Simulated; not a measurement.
Calculated with an electronic-structure code (gas phase, PBE0-D4/def2-TZVP geometries, no zero-point term in ΔE). CCSD(T)/CBS is the MP2 limit (def2-TZVPP, def2-QZVPP) plus CCSD(T) − MP2 in def2-TZVPP, frozen cores. This one scheme is used for every species, atoms too. DFT in def2-TZVPP. Open shells (•) are unrestricted, without spin–orbit coupling. Spin–orbit coupling would lower the free atoms: a little for C, O; clearly for Ge. Bonds to Ge are less sure, by a few kJ/mol each and by 10 to 20 or more in all where they break to atoms, as the def2 sets lack core-valence functions. Scalar relativity is left out up to krypton.

Consider the atomization: `O=C=[N][GeH3]` → C• + Ge• + 3 H• + N• + O•.

```
         level  ΔE (kJ/mol)  difference from CCSD(T)/CBS
   LDA (SPW92)       3096.7                        474.8
     revPBE-D4       2641.9                         20.0
       PBE0-D4       2629.0                          7.1
    r2SCANh-D4       2608.7                        -13.2
  CAM-B3LYP-D4       2642.3                         20.4
       ωB97X-V       2647.5                         25.6
       ωB97M-V       2626.7                          4.8
      PBE-QIDH       2601.3                        -20.6
        revPBE       2605.4                        -16.5
        r2SCAN       2640.2                         18.3
       r2SCAN0       2556.1                        -65.8
  MP2/def2-SVP       2532.6                        -89.3
 HF/def2-TZVPP       1733.5                       -888.4
MP2/def2-TZVPP       2629.3                          7.4
MP2/def2-QZVPP       2671.2                         49.3
 MP2/CBS(def2)       2699.9                         78.0
   CCSD(T)/CBS       2621.9                            0
```

Largest T1 diagnostic among the species: 0.015.

The D4 term adds +19.1 kJ/mol with B3LYP and +9.9 kJ/mol with PBE0; it sums over pairs of atoms, weighted by their polarisabilities, and B3LYP, whose exchange is more repulsive, gets the larger term. From r2SCAN to r2SCAN0 (25 % exact exchange), in def2-TZVPP and without D4, ΔE moves by −84.1 kJ/mol: exact exchange takes away binding that semilocal exchange gives to molecules. Leaving LDA and LC-ωPBE aside and taking each functional with its dispersion term where it has one, the values, not all of them listed here, spread over 224.8 kJ/mol, from BHLYP-D4 to PBE-D4. LDA lies +381.9 kJ/mol from PBE without D4, its usual overbinding.

B3LYP here is the variant with VWN-RPA as its local correlation; programs differ in this.

For atomizations the MP2-based limit and the directly extrapolated one differ by several kJ/mol either way, and by 10 to 25 for some Ge, Se and Sn compounds, so smaller differences from it don't rank the levels.

Wall-clock times of runs on species here (7 atoms): revPBE-D4/def2-TZVPP single point, 1.4 s; LC-wPBE/def2-TZVPP single point, 2 s; B3LYP-D4/def2-TZVPP single point, 2.7 s; CCSD(T)/def2-SVP single point, 4.4 s; wB97M-V/def2-TZVPP single point, 7 s; PBE0-D4/def2-TZVP vibrational analysis, 85 s. They ran on 2 threads of AMD EPYC 7R13. The hosts were shared with other jobs. The program was a development build.
